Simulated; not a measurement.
The structure below was handed to an optimiser as a first guess. [boric acid]+ (intended: bonds 3 B–O, 3 H–O), positions of O1 and B2 exchanged.

```xyz
7

O     -0.0974    -0.2141    -0.0177
B     -1.2319    -0.9450    -0.0565
O     -0.2066     1.1461     0.1252
O      1.0815    -0.8787    -0.1214
H     -2.0242    -0.4148     0.0210
H      0.6032     1.6527     0.1528
H      1.8754    -0.3461    -0.1035
```
Charge +1, spin multiplicity 2.

Method: B3LYP (VWN5)-D3(BJ)/def2-TZVP, unrestricted as run.

After 23 energy evaluations the energy has fallen by 115.1 kcal/mol and it ends as a complex of BH2O2 + HO (closest contact O3···H7 1.6 Å, total charge +1). Against the start: No longer counted as bonds: O1–O3 (1.37 → 3.15 Å). The end point (Cs): minimum of the loosely bound pieces.

Final geometry:
```xyz
7

O     -0.6456    -0.6417    -0.0497
B     -1.5642    -1.4590    -0.1058
O      1.0784     1.9878     0.2026
O      0.7673    -0.5912    -0.1204
H     -2.5128    -2.1422    -0.1429
H      1.9526     2.4344     0.2131
H      0.9243     0.4119     0.0030
```

Another start of this set ends 151.4 kcal/mol lower at this level (the intended structure, bonds 3 B–O, 3 H–O; C1). At the end point <S²> = 0.75. Which piece holds the charge and spin is not read from the run. Distances between the pieces and their soft modes are only loosely converged. Bonds are judged by distance (1.2 times the sum of covalent radii, 1.32 for bridging hydrogen, 1.5 where pieces are held stiffly; atoms across a flat four-ring of two O, N, S or halogen bridges, and doubly bridged s-block atoms, are not joined).
